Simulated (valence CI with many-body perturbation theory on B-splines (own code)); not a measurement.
## Valence orbitals of Cf⁵⁹⁺

Level of theory: valence CI with perturbative core correlation (CI+MBPT): three valence electrons over a frozen Dirac-Fock core [Kr], a basis of 7 s, 7 p, 8 d, 6 f, 4 g, 1 h functions for each j, with the one-electron correlation potential Σ1, the two-electron term Σ2, the three-electron term Σ3, Breit, model QED; selected CI, second order for the rest, scaled by the run's own slope (own B-spline code, finite nucleus).

The last digits are not significant, and no measured levels were compared; by estimate large intervals hold to a few tenths of a per cent, small ones and those within an open d or f shell to about a per cent. Excitations out of the core, of the other parity, are not computed and may begin above about 202 eV (a cautious bound); beyond it only levels of the ground parity were kept, without lifetimes.

These are the spectroscopic orbitals of the CI (the correlating ones are not listed), shaped by the core and the other valence electrons. h is the expectation value of the core's Dirac-Fock operator, without the valence repulsion; Σ1 is computed up to l = 3 at one energy for each symmetry, that of its lowest orbital but kept below the first core excitation, so for empty shells it is not the orbital's own correlation shift; Breit and QED include the response of the core.

| Orbital | h (hartree) | Σ1 (cm⁻¹) | Breit (cm⁻¹) | QED (cm⁻¹) | ⟨r⟩ (bohr) |
| --- | --- | --- | --- | --- | --- |
| 5s1/2 | -103.89 | -13520 | 19704 | 14682 | 0.4576 |
| 6s1/2 | -68.228 | -5466 | 10350 | 7889 | 0.6952 |
| 7s1/2 | -48.274 | -2880 | 6014 | 4699 | 0.9834 |
| 5p1/2 | -100.74 | -14156 | 30189 | 2083 | 0.4570 |
| 6p1/2 | -66.507 | -5879 | 16218 | 1143 | 0.6983 |
| 7p1/2 | -47.233 | -3138 | 9437 | 689 | 0.9902 |
| 5p3/2 | -93.684 | -11153 | 15002 | 2701 | 0.4936 |
| 6p3/2 | -62.699 | -4896 | 8278 | 1507 | 0.7420 |
| 7p3/2 | -44.941 | -2681 | 5717 | 918 | 1.042 |
| 4d3/2 | -146.99 | -26159 | 29765 | -1989 | 0.2763 |
| 5d3/2 | -88.993 | -13210 | 13491 | -719 | 0.4854 |
| 6d3/2 | -60.13 | -6118 | 7405 | -373 | 0.7421 |
| 4d5/2 | -143.86 | -24487 | 18842 | -443 | 0.2837 |
| 5d5/2 | -87.554 | -12787 | 8664 | -42.1 | 0.4942 |
| 6d5/2 | -59.336 | -5868 | 4799 | -4.3 | 0.7528 |
| 4f5/2 | -132.88 | -50554 | 11278 | -2136 | 0.2546 |
| 5f5/2 | -82.749 | -13052 | 5101 | -835 | 0.4733 |
| 4f7/2 | -131.91 | -41735 | 4367 | -1437 | 0.2578 |
| 5f7/2 | -82.286 | -12184 | 2066 | -514 | 0.4768 |
| 5g7/2 | -78.683 |  | 185 | -434 | 0.4348 |
| 5g9/2 | -78.5 |  | -693 | -289 | 0.4366 |

Among the shells of the start configuration 4d3, Σ1 is largest in size for 4d3/2, where it is 0.081 % of h.

Lowest root of each symmetry, sizes in configuration state functions:

```tsv
J	Parity	Roots	Reference	Variational	Second order	Change by selected CI (cm⁻¹)	Change by second order (cm⁻¹)
1/2	even	2	59	2157	2453	-2908	-1
3/2	even	5	104	4021	4263	-3152	-1
5/2	even	5	126	4832	5517	-2202	-1
7/2	even	3	123	4515	6067	-2716	-1
9/2	even	3	107	3854	5520	-2645	-1
11/2	even	1	75	2582	4701	-2619	-1
1/2	odd	2	71	3357	2255	-2616	0
3/2	odd	3	126	5821	5745	-3872	-1
5/2	odd	4	150	6748	8086	-4200	-1
7/2	odd	4	150	6763	3841	-1963	-1
9/2	odd	3	128	5938	3425	-2051	-1
11/2	odd	2	95	4823	2481	-2403	-2
```

Cost: the run behind this took 43 s of wall time on one thread of Intel Xeon at 2.3 GHz. The host was shared, so the time is rough.
